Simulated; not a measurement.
Relaxation of [Si(Me)2]+ (intended: bonds 6 C–H, 2 C–Si; torsions set: C2-Si1-C6-H7 = 60 deg, C6-Si1-C2-H3 = 120 deg). Method: PBE0/def2-TZVP, unrestricted as run.

Input:
```yaml
crystal:
  periodic: [false, false, false]
  atoms:
    - { symbol: Si, position_ang: [-0.0037, 0.0018, 1.2643] }
    - { symbol: C, position_ang: [0.5971, 1.3479, 0.0198] }
    - { symbol: H, position_ang: [0.04, 2.2727, 0.1657] }
    - { symbol: H, position_ang: [0.498, 1.0643, -1.0294] }
    - { symbol: H, position_ang: [1.645, 1.5856, 0.1994] }
    - { symbol: C, position_ang: [-0.6064, -1.3545, 0.0361] }
    - { symbol: H, position_ang: [0.2142, -1.6873, -0.6012] }
    - { symbol: H, position_ang: [-1.4044, -0.9987, -0.6169] }
    - { symbol: H, position_ang: [-0.9799, -2.232, 0.5623] }
basis:
  gaussian: { orbitals: def2-TZVP }
hamiltonian:
  xc: pbe0
total_charge: 1
magnetization:
  spin_polarized: true
  initial_magnetization: 1
relax:
  f_tol: 0.004
  max_steps: 150
  escape_saddle: false
```

Output:

```
[...]
integrals: 0.04 GiB planned
892 factors; their error is unknown
mean field: 0.57 GiB planned
mean field evaluation 1: about -10015.9700 eV, gradient 6.4e1 eV
mean field evaluation 2: about -9990.8514 eV, gradient 8.4e1 eV
mean field evaluation 4: about -10034.9219 eV, gradient 3.7e0 eV
mean field evaluation 8: about -10035.0063 eV, gradient 2.1e-1 eV
mean field evaluation 16: about -10035.0295 eV, gradient 2.6e-4 eV
mean field -10035.02954439 eV, -368.7805337690 hartree, gradient 4.3e-5 eV, S^2 0.753424; 0 other end points of the search recorded, 0 dependent functions left out
the calculation of the forces begins
reference -10035.02957337 eV, -368.7805348339 hartree; 16, 15 occupied and 119, 120 virtual orbitals, 892 factors
relax step   1: F+E_penalty+E_count = -10035.02954439 eV  Δ(F+E_penalty+E_count) = +0.000e0 eV  max|allowed force component| = 3.486e0 eV/Å  Δτ_max = 0.0000 Å  (32 SCF iters, accepted)
these checks for a lower state are left out or cut short: starts, cluster_reference, orbital_swaps, neighbouring_geometries, increment
integrals: 0.04 GiB planned
892 factors; their error is unknown
mean field: 0.57 GiB planned
mean field -10035.46258159 eV, -368.7964475925 hartree, gradient 1.2e-5 eV, S^2 0.752929; 0 other end points of the search recorded, 0 dependent functions left out
the calculation of the forces begins
reference -10035.46261056 eV, -368.7964486572 hartree; 16, 15 occupied and 119, 120 virtual orbitals, 892 factors
relax step   2: F+E_penalty+E_count = -10035.46258159 eV  Δ(F+E_penalty+E_count) = -4.330e-1 eV  max|allowed force component| = 8.492e-1 eV/Å  Δτ_max = 0.1954 Å  (32 SCF iters, accepted)
these checks for a lower state are left out or cut short: starts, cluster_reference, orbital_swaps, neighbouring_geometries, increment
integrals: 0.04 GiB planned
892 factors; their error is unknown
mean field: 0.57 GiB planned
mean field evaluation 32: about -10035.5230 eV, gradient 2.1e-3 eV
mean field -10035.52303205 eV, -368.7986691060 hartree, gradient 2.5e-5 eV, S^2 0.752442; 0 other end points of the search recorded, 0 dependent functions left out
the calculation of the forces begins
reference -10035.52306106 eV, -368.7986701721 hartree; 16, 15 occupied and 119, 120 virtual orbitals, 892 factors
relax step   3: F+E_penalty+E_count = -10035.52303205 eV  Δ(F+E_penalty+E_count) = -6.045e-2 eV  max|allowed force component| = 4.260e-1 eV/Å  Δτ_max = 0.1993 Å  (32 SCF iters, accepted)
these checks for a lower state are left out or cut short: starts, cluster_reference, orbital_swaps, neighbouring_geometries, increment
integrals: 0.04 GiB planned
892 factors; their error is unknown
mean field: 0.57 GiB planned
mean field -10035.55795835 eV, -368.7999526239 hartree, gradient 1.3e-5 eV, S^2 0.752309; 0 other end points of the search recorded, 0 dependent functions left out
the calculation of the forces begins
reference -10035.55798734 eV, -368.7999536893 hartree; 16, 15 occupied and 119, 120 virtual orbitals, 892 factors
relax step   4: F+E_penalty+E_count = -10035.55795835 eV  Δ(F+E_penalty+E_count) = -3.493e-2 eV  max|allowed force component| = 1.188e-1 eV/Å  Δτ_max = 0.0634 Å  (33 SCF iters, accepted)
these checks for a lower state are left out or cut short: starts, cluster_reference, orbital_swaps, neighbouring_geometries, increment
integrals: 0.04 GiB planned
892 factors; their error is unknown
mean field: 0.57 GiB planned
mean field -10035.55981510 eV, -368.8000208582 hartree, gradient 2.7e-5 eV, S^2 0.752298; 0 other end points of the search recorded, 0 dependent functions left out
the calculation of the forces begins
reference -10035.55984413 eV, -368.8000219250 hartree; 16, 15 occupied and 119, 120 virtual orbitals, 892 factors
relax step   5: F+E_penalty+E_count = -10035.55981510 eV  Δ(F+E_penalty+E_count) = -1.857e-3 eV  max|allowed force component| = 4.499e-2 eV/Å  Δτ_max = 0.0206 Å  (32 SCF iters, accepted)
these checks for a lower state are left out or cut short: starts, cluster_reference, orbital_swaps, neighbouring_geometries, increment
integrals: 0.04 GiB planned
892 factors; their error is unknown
mean field: 0.57 GiB planned
mean field -10035.55993884 eV, -368.8000254057 hartree, gradient 8.9e-6 eV, S^2 0.752294; 0 other end points of the search recorded, 0 dependent functions left out
the calculation of the forces begins
reference -10035.55996789 eV, -368.8000264731 hartree; 16, 15 occupied and 119, 120 virtual orbitals, 892 factors
relax step   6: F+E_penalty+E_count = -10035.55993884 eV  Δ(F+E_penalty+E_count) = -1.237e-4 eV  max|allowed force component| = 1.353e-2 eV/Å  Δτ_max = 0.0094 Å  (27 SCF iters, accepted)
these checks for a lower state are left out or cut short: starts, cluster_reference, orbital_swaps, neighbouring_geometries, increment
integrals: 0.04 GiB planned
892 factors; their error is unknown
mean field: 0.57 GiB planned
mean field -10035.55995397 eV, -368.8000259615 hartree, gradient 1.9e-5 eV, S^2 0.752294; 0 other end points of the search recorded, 0 dependent functions left out
the calculation of the forces begins
reference -10035.55998302 eV, -368.8000270290 hartree; 16, 15 occupied and 119, 120 virtual orbitals, 892 factors
relax step   7: F+E_penalty+E_count = -10035.55995397 eV  Δ(F+E_penalty+E_count) = -1.512e-5 eV  max|allowed force component| = 1.999e-3 eV/Å  Δτ_max = 0.0030 Å  (26 SCF iters, accepted)
integrals: 0.04 GiB planned
892 factors; their error is unknown
mean field: 0.57 GiB planned
mean field evaluation 64: about -10010.7911 eV, gradient 6.6e1 eV
mean field -10035.55995397 eV, -368.8000259615 hartree, gradient 2.1e-5 eV, S^2 0.752294; 1 other end points of the search recorded, 0 dependent functions left out
the calculation of the forces begins
reference -10035.55998302 eV, -368.8000270290 hartree; 16, 15 occupied and 119, 120 virtual orbitals, 892 factors
Total energy: -10035.55998302 eV, -368.8000270290 hartree
Atom 0 at     0.002901    -0.000384     0.912221 Å, force     0.000788     0.000332    -0.000461 eV/Å
Atom 1 at     0.644979     1.455855     0.002612 Å, force     0.001361    -0.000072    -0.000969 eV/Å
Atom 2 at     0.057672     2.340120     0.279816 Å, force    -0.000725     0.000467     0.000692 eV/Å
Atom 3 at     0.597880     1.294481    -1.078309 Å, force    -0.000322    -0.000723    -0.000366 eV/Å
Atom 4 at     1.677498     1.654553     0.313990 Å, force    -0.000253     0.000641     0.000785 eV/Å
Atom 5 at    -0.652670    -1.476295     0.047433 Å, force    -0.001207    -0.001999    -0.000100 eV/Å
Atom 6 at     0.148569    -1.867967    -0.595175 Å, force     0.000681     0.000393     0.000148 eV/Å
Atom 7 at    -1.472716    -1.144256    -0.604758 Å, force    -0.000154     0.001067     0.000060 eV/Å
Atom 8 at    -1.004212    -2.256307     0.722269 Å, force    -0.000170    -0.000106     0.000211 eV/Å
Dipole moment:     0.003016     0.007886     0.037279 e Å
```

Vibrations at the relaxed geometry, end of the output:

```
Atom 0 at     0.002901    -0.000384     0.912221 Å, force     0.000795     0.000335    -0.000461 eV/Å
Atom 1 at     0.644979     1.455855     0.002612 Å, force     0.001358    -0.000076    -0.000969 eV/Å
Atom 2 at     0.057672     2.340120     0.279816 Å, force    -0.000725     0.000468     0.000693 eV/Å
Atom 3 at     0.597880     1.294481    -1.078309 Å, force    -0.000322    -0.000721    -0.000366 eV/Å
Atom 4 at     1.677498     1.654553     0.313990 Å, force    -0.000253     0.000639     0.000786 eV/Å
Atom 5 at    -0.652671    -1.476295     0.047433 Å, force    -0.001211    -0.002001    -0.000101 eV/Å
Atom 6 at     0.148569    -1.867967    -0.595175 Å, force     0.000680     0.000395     0.000149 eV/Å
Atom 7 at    -1.472716    -1.144256    -0.604758 Å, force    -0.000152     0.001067     0.000059 eV/Å
Atom 8 at    -1.004212    -2.256307     0.722268 Å, force    -0.000170    -0.000106     0.000211 eV/Å
Dipole moment:     0.003015     0.007886     0.037278 e Å
Vibrations: -63.23 70.98 210.32 572.32 641.55 666.32 693.66 784.83 862.09 1229.18 1251.67 1376.18 1378.13 1398.29 1404.23 3009.97 3023.44 3084.32 3103.06 3135.46 3167.26 cm⁻¹, zero-point energy 1.925677 eV
```

Outcome: the intended bonds are there; first-order saddle, 63i cm⁻¹. The symmetry of the start probably held the run here. Following the imaginary mode down leads 0.47 kJ/mol lower, to a minimum (same bonds; C2). <S²> = 0.75. Bonds are judged by distance (1.2 times the sum of covalent radii, 1.32 for bridging hydrogen, 1.5 where pieces are held stiffly; atoms across a flat four-ring of two O, N, S or halogen bridges, and doubly bridged s-block atoms, are not joined).
